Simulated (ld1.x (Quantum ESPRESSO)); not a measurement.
# PBE PAW dataset for Sr (Z = 38), fully relativistic all-electron reference.

The input file (ld1.x (Quantum ESPRESSO) 7.5):

```
&input
   title='Sr', zed=38., rel=2, dft='PBE', iswitch=3,
   config='[Kr] 4d0 5s1.75 5p0.25', rel_dist='average',
   nld=5, rlderiv=2.70, eminld=-5.0, emaxld=5.0, deld=0.02
 /
 &inputp
   pseudotype=3, lpaw=.true., tm=.true., lloc=-1, rcloc=0.70,
   nlcc=.true., new_core_ps=.true., rcore=0.65,
   which_augfun='PSQ', rmatch_augfun_nc=.true.,
   file_pseudopw='Sr.UPF', file_wfcaegen='ae.wfc', file_wfcncgen='nc.wfc', file_beta='beta', file_chi='chi', file_wfcusgen='us.wfc'
 /
6
4S  1  0   2.00   0.00  2.25  2.50  0.0
5S  2  0   1.75   0.00  2.25  2.50  0.0
4P  2  1   6.00   0.00  2.20  2.45  0.0
5P  3  1   0.25   0.00  2.20  2.45  0.0
4D  3  2   0.00   0.00  0.50  0.65  0.0
4D  3  2   0.00   1.30  0.50  0.65  0.0
 &test
   configts(1)='4s2 4p6 4d0 5s1.75 5p0.25'
 /
```

Command:

```bash
ld1.x < Sr.in > Sr.out
```

The program printed (shortened: banner, matrices, multipoles, cross overlaps and the repeated all-electron block are left out):

```
[... start of the log left out ...]
     Speed at rcutus      0.378 a.u.,  v/c =  0.002756,  (v/c)^2 =  0.00000759

     Wfc 4P LC norm =  0.99985772 SC norm =  0.00014212 missing  0.00000017
     Speed at rcutus      0.276 a.u.,  v/c =  0.002013,  (v/c)^2 = -0.00000405

     Wfc 4P LC norm =  0.99986297 SC norm =  0.00013630 missing  0.00000074
     Speed at rcutus      0.258 a.u.,  v/c =  0.001886,  (v/c)^2 = -0.00000356

     Wfc 5P LC norm =  0.99998942 SC norm =  0.00000960 missing  0.00000098
     Speed at rcutus      0.171 a.u.,  v/c =  0.001244,  (v/c)^2 =  0.00000155

     Wfc 5P LC norm =  0.99998976 SC norm =  0.00000805 missing  0.00000219
     Speed at rcutus      0.152 a.u.,  v/c =  0.001113,  (v/c)^2 =  0.00000124

     Wfc 4D LC norm =  0.99996304 SC norm =  0.00003651 missing  0.00000044
     Speed at rcutus      0.017 a.u.,  v/c =  0.000125,  (v/c)^2 =  0.00000002

     Wfc 4D LC norm =  0.99996399 SC norm =  0.00003075 missing  0.00000526
     Speed at rcutus      0.036 a.u.,  v/c =  0.000262,  (v/c)^2 =  0.00000007
      Wfc-us  4S rcutus= 2.490  Estimated cut-off energy=     9.08 Ry
      Wfc-us  5S rcutus= 2.490  Estimated cut-off energy=    18.62 Ry
      Wfc-us  4P rcutus= 2.429  Estimated cut-off energy=    14.33 Ry
      Wfc-us  4P rcutus= 2.429  Estimated cut-off energy=    14.28 Ry
      Wfc-us  5P rcutus= 2.429  Estimated cut-off energy=    26.49 Ry
      Wfc-us  5P rcutus= 2.429  Estimated cut-off energy=    26.20 Ry
      Wfc-us  4D rcutus= 0.646  Estimated cut-off energy=   391.92 Ry
      Wfc-us  4D rcutus= 0.646  Estimated cut-off energy=   386.42 Ry
      Wfc-us  4D rcutus= 0.646  Estimated cut-off energy=   419.27 Ry
      l=   2 integral=    0.000007530 r(ikk)     0.740754395

 %%%%%%%%%%%%%%%%%%%%%%%%%%%%%%%%%%%%%%%%%%%%%%%%%%%%%%%%%%%%%%%%%%%%%%%%%%%%%%
     Error in routine compute_chi (1):
     chi too large beyond r_c
 %%%%%%%%%%%%%%%%%%%%%%%%%%%%%%%%%%%%%%%%%%%%%%%%%%%%%%%%%%%%%%%%%%%%%%%%%%%%%%

     stopping ...
```

The run stopped because the function χ = (ε − T − V_loc)φ does not vanish beyond the cutoff radius.

The run took about 0.18 s on one core of a shared server CPU.
